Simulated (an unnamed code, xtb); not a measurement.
**Ranking isomers of C4H5BCl2S**

4 gas-phase structures of C4H5BCl2S, from a drawn sample of its isomers (lower ones may exist). Each was relaxed with GFN2-xTB; where two conformers were screened, the lower at r2SCAN-D4/def2-SVP//GFN2-xTB is listed:

A. `ClB(Cl)[C@@H]1C=CSC1`, a singlet
B. `CC#CCSB(Cl)Cl`, a singlet
C. `ClB(Cl)C1=CCCS1`, a singlet
D. `C=C/C=C\SB(Cl)Cl`, a singlet

Which do you expect lowest at r2SCAN-D4/def2-SVP//GFN2-xTB, and how would the others follow?

Calculated order at r2SCAN-D4/def2-SVP//GFN2-xTB: C (0.0), D (20.2), A (31.7), B (85.4) kJ/mol.

Energies above the lowest of each column, in kJ/mol; the last columns are at r2SCAN-D4/def2-SVP geometries and were run for some of them only (a dash: not run or not comparable):

| structure | GFN2-xTB | HF/STO-3G | r2SCAN-D4/def2-SVP//GFN2-xTB | r2SCAN-D4/def2-SVP | CCSD(T)/def2-SVP + ΔMP2/def2-TZVPP |
| --- | --- | --- | --- | --- | --- |
| C | 0.0 | 0.0 | 0.0 | 0.0 | 0.0 |
| D | 66.7 | 136.8 | 20.2 | 22.2 | 24.0 |
| A | 24.6 | 41.7 | 31.7 | 29.2 | 26.8 |
| B | 73.6 | 121.4 | 85.4 | – | – |

Every level run on C puts it lowest or level with the lowest. Flexible structures stand in one conformer each, not always the lowest. Frequencies (GFN2-xTB) were run for A, C, D alone. ΔMP2 is the change of the MP2 energy from the smaller to the larger basis.

Over these structures GFN2-xTB departs from r2SCAN-D4/def2-SVP//GFN2-xTB by 19.8 kJ/mol on average once a common shift is removed. The r2SCAN-D4/def2-SVP//GFN2-xTB energy: about 2.4 s on a shared host (unnamed code, xtb 6.7.1).

Hardware for the timed run behind this: 4 threads of Arm Neoverse V1. The machine was shared, and the unnamed code was a development build.
